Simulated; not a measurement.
Reactions of `CC#[C][GeH2][OH]`.

Gas-phase electronic energies from the program, PBE0-D4/def2-TZVP geometries. CCSD(T)/CBS adds triple-zeta CCSD(T) − MP2 to the extrapolated MP2 energy (def2 sets, frozen cores). This one scheme is used for every species. DFT in def2-TZVPP. B3LYP here is the variant with VWN-RPA as its local correlation; programs differ in this. def2 core potentials past Kr. For Ge, Sn outer-core shells are correlated without core-valence functions, which leaves a few kJ/mol of doubt a bond. Scalar relativity is left out up to krypton. Each species was taken in one conformer, which may not be the lowest.

| reaction | PBE-D4 (eV) | PBE0-D4 (eV) | MP2/CBS(def2) (eV) | B3LYP-D4 (eV) |
| --- | --- | --- | --- | --- |
| `CC#[C][GeH2][OH]` + `N[SiH](O)F` → `[OH][GeH2][NH][SiH](O)F` + `C#CC` | -0.11 | -0.11 | -0.12 | -0.15 |
| `CC#[C][GeH2][OH]` → `CC#C[O][GeH3]` | 0.98 | 1.03 | 1.30 | 1.03 |
| `CC#[C][GeH2][OH]` + `N[SiH3]` → `[OH][GeH2][NH][SiH3]` + `C#CC` | -0.02 | -0.03 | -0.07 | -0.07 |
| `CC#[C][GeH2][OH]` → `C#CC` + `[OH][GeH]` | 1.16 | 1.35 | 1.44 | 1.09 |
| `CC#[C][GeH2][OH]` + `NCC(F)F` → `N[CH2][GeH2][OH]` + `CC#CC(F)F` | 0.57 | 0.63 | 0.68 | 0.62 |
| `CC#[C][GeH2][OH]` + SiH₄ → `[OH][GeH2][C]#C[SiH3]` + CH₄ | -0.53 | -0.52 | -0.64 | -0.57 |
| `CC#[C][GeH2][OH]` + `CNNC` → `C[NH][GeH2][OH]` + `CC#CNC` | -0.92 | -0.93 | -0.95 | -0.94 |
| `CC#[C][GeH2][OH]` + `N[SiH](O)Cl` → `[OH][GeH2][NH][SiH](O)Cl` + `C#CC` | -0.10 | -0.10 | -0.12 | -0.15 |
| `CC#[C][GeH2][OH]` + H₂ → `CC#[C][GeH3]` + H₂O | 0.05 | 0.01 | 0.10 | 0.08 |
| `CC#[C][GeH2][OH]` + `O[SiH2][CH2][SnH3]` → `O[SiH2][CH2][GeH2][OH]` + `CC#[C][SnH3]` | -0.20 | -0.21 | -0.19 | -0.21 |

Q: Give the CCSD(T)/CBS values in the same order. (An estimate is asked.)

A: The calculation gave: -0.14, 1.23, -0.08, 1.29, 0.69, -0.61, -0.88, -0.14, 0.05, -0.20 eV.

Largest T1 diagnostic: 0.016, for `[OH][GeH]`.

Wall-clock times of runs on species here (2 to 13 atoms): PBE-D4/def2-TZVPP single point (25 runs), 0.1 to 4.3 s each on 2 to 4 threads, plus one NVIDIA H100 GPU for 3 of the runs; CCSD(T)/def2-TZVPP single point (25 runs), 0.1 s to 4.4 min each on 2 to 4 threads, plus one NVIDIA H100 GPU for 4 of the runs. They ran on various AMD EPYC, Arm Neoverse and Intel Xeon processors (where recorded). Some hosts and some GPUs were shared with other jobs. The program was a development build.
